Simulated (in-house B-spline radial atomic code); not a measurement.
## Ionising Lr IV (Lr3+) with different functionals

Computed with an all-electron radial atomic-structure program (B-spline basis): scalar-relativistic (spin-free X2C) Hamiltonian, Fermi nucleus of rms radius 5.94651 fm, spin-polarised at highest spin, spherical fractional occupations for the functionals, and exact exchange of hybrids averaged over the configuration. The ionisation energy is the difference of two self-consistent energies, [Rn] 5f14 → [Rn] 5f13, without Breit or QED terms; ε is the level of the shell that loses the electron (its least bound occupied spin orbital). There is no spin-orbit coupling in this Hamiltonian.

```
   method                    rung  ΔSCF (eV)  -ε(5f) (eV)
     PBE0           global hybrid      45.37        39.87
    B3LYP           global hybrid          ?            ?
    TPSSh           global hybrid          ?            ?
BHandHLYP           global hybrid      44.73        42.27
  r2SCAN0           global hybrid      45.51        40.03
    B97-1           global hybrid      45.36        39.37
    HSE06  range-separated hybrid      45.34        39.43
    wB97X  range-separated hybrid      45.15        42.16
CAM-B3LYP  range-separated hybrid      45.30        41.24
  LC-wPBE  range-separated hybrid      45.39        42.35
```

(1) What does B3LYP give?

(2) What does TPSSh give?

(3) Among the functionals, which spreads more, the ΔSCF values or the orbital energies?

(4) How do they compare with the NIST value?

Answers

(1) ΔSCF 45.43 eV, and -ε(5f) = 39.34 eV.

(2) ΔSCF 45.52 eV, and -ε(5f) = 38.23 eV.

(3) The orbital energies: ΔSCF values span about 0.79 eV and the orbital energies 4.13 eV; here energy differences depend much less on the functional than eigenvalues do.

(4) NIST lists 43.6 eV ± 0.4 (semi-empirical, ground level to ground level). Errors run from +1.13 to +1.92 eV. The correlated functionals all miss on the same side by more than they spread, so the cause is common to them (spin-orbit coupling, Breit-QED terms, multiplet and fine-structure energies, or a listed next ion that isn't the cheapest removal here) and closeness doesn't rank the functionals.

Time and hardware: 10 timed runs behind this took 1.2 to 10 s of wall time each (median 1.8 s), on one thread (processor not recorded).
